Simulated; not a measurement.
Cr tetrapyrazinoporphyrazine (C24H8CrN16), relaxed as a quintet with UKS r2SCAN-D4/def2-SVP, starting from the force-field geometry. Force threshold 0.03 eV/Å.

Single mean-field runs in def2-SVP are fitted with def2-universal-jkfit.

Start:

```xyz
49

C     2.318    0.701    6.243
C     3.041    1.811    5.713
N     2.903    2.098    4.352
C     2.067    1.333    3.536
C     1.340    0.257    4.066
N     1.482   -0.060    5.435
C     0.576   -0.331    3.047
N    -0.270   -1.435    3.176
C    -1.033   -2.003    2.160
N    -1.046   -1.597    0.781
C    -1.953   -2.451    0.113
N    -2.254   -2.363   -1.251
C    -1.737   -1.426   -2.164
N    -0.845   -0.375   -1.859
C    -0.584    0.331   -3.067
N     0.250    1.434   -3.168
C     1.031    2.044   -2.148
N     1.056    1.613   -0.808
C     1.926    2.464   -0.093
N     2.251    2.349    1.252
C     1.746    1.412    2.168
N     0.844    0.382    1.866
C     2.429    3.401   -1.043
N     3.344    4.450   -0.847
C     3.681    5.255   -1.957
C     3.102    5.006   -3.223
N     2.216    3.921   -3.367
C     1.886    3.131   -2.268
C    -1.335   -0.256   -4.080
N    -1.465    0.050   -5.423
C    -2.329   -0.721   -6.248
C    -3.028   -1.779   -5.710
N    -2.897   -2.098   -4.355
C    -2.058   -1.330   -3.548
C    -2.444   -3.387    1.028
N    -3.347   -4.473    0.871
C    -3.697   -5.262    1.958
C    -3.092   -4.994    3.209
N    -2.213   -3.941    3.371
C    -1.885   -3.139    2.286
H     2.421    0.468    7.293
H     3.687    2.366    6.341
H     4.380    6.064   -1.844
H     3.368    5.613   -4.066
H    -2.431   -0.475   -7.298
H    -3.672   -2.370   -6.316
H    -4.370   -6.083    1.826
H    -3.377   -5.608    4.062
Cr    0.017    0.006   -0.002
```

| step | energy (eV) | largest force component (eV/Å) | SCF passes |
| --- | --- | --- | --- |
| 1 | -77211.0504 | 5.735 | 53 |
| 2 | -77215.6252 | 2.298 | 36 |
| 3 | -77216.1899 | 1.039 | 38 |
| 4 | -77216.3236 | 0.077 | 35 |
| 5 | -77216.3238 | 0.205 | 30 |
| 6 | -77216.3256 | 0.023 | 24 |

Force components are those of the run's own axes.

End:

```tsv
atom	x (Å)	y (Å)	z (Å)
C1	2.1986	0.6640	6.0219
C2	2.9167	1.7536	5.4732
N3	2.8423	2.1058	4.1892
C4	2.0246	1.3322	3.4748
C5	1.3072	0.2473	4.0222
N6	1.3810	-0.1080	5.3051
C7	0.5338	-0.3434	2.9323
N8	-0.2605	-1.3875	3.0726
C9	-0.9605	-1.9244	2.0917
N10	-1.0121	-1.5242	0.7710
C11	-1.8662	-2.3480	0.0648
N12	-2.1762	-2.2842	-1.2160
C13	-1.6929	-1.3859	-2.0526
N14	-0.7980	-0.3701	-1.7800
C15	-0.5421	0.3502	-2.9300
N16	0.2584	1.3893	-3.0720
C17	0.9636	1.9220	-2.0925
N18	1.0100	1.5261	-0.7704
C19	1.8687	2.3462	-0.0654
N20	2.1728	2.2871	1.2170
C21	1.6835	1.3936	2.0553
N22	0.7916	0.3755	1.7818
C23	2.4158	3.3364	-0.9901
N24	3.2822	4.3246	-0.7660
C25	3.5613	5.0409	-1.8556
C26	2.9926	4.7768	-3.1248
N27	2.1276	3.7864	-3.3466
C28	1.8504	3.0717	-2.2558
C29	-1.3232	-0.2343	-4.0178
N30	-1.4013	0.1240	-5.2995
C31	-2.2261	-0.6425	-6.0142
C32	-2.9470	-1.7296	-5.4645
N33	-2.8668	-2.0861	-4.1819
C34	-2.0419	-1.3182	-3.4698
C35	-2.4015	-3.3476	0.9862
N36	-3.2589	-4.3430	0.7592
C37	-3.5279	-5.0675	1.8460
C38	-2.9573	-4.8050	3.1147
N39	-2.1018	-3.8069	3.3395
C40	-1.8357	-3.0835	2.2517
H41	2.3054	0.4253	7.0872
H42	3.5733	2.3505	6.1180
H43	4.2692	5.8708	-1.7407
H44	3.2639	5.4052	-3.9820
H45	-2.3369	-0.4008	-7.0783
H46	-3.6104	-2.3209	-6.1074
H47	-4.2278	-5.9040	1.7293
H48	-3.2190	-5.4417	3.9686
Cr49	-0.0028	0.0024	0.0007
```

By distances, no bond broke or formed. The bond that changes most is N16–C17, from 1.42 to 1.32 Å (atoms count from 1).

No frequencies were taken in this run, so the end may be a saddle point.

Run time 58 s (2 threads of AMD EPYC 7R13 on a shared host and a share (18 GiB) of an NVIDIA H100 80GB HBM3).
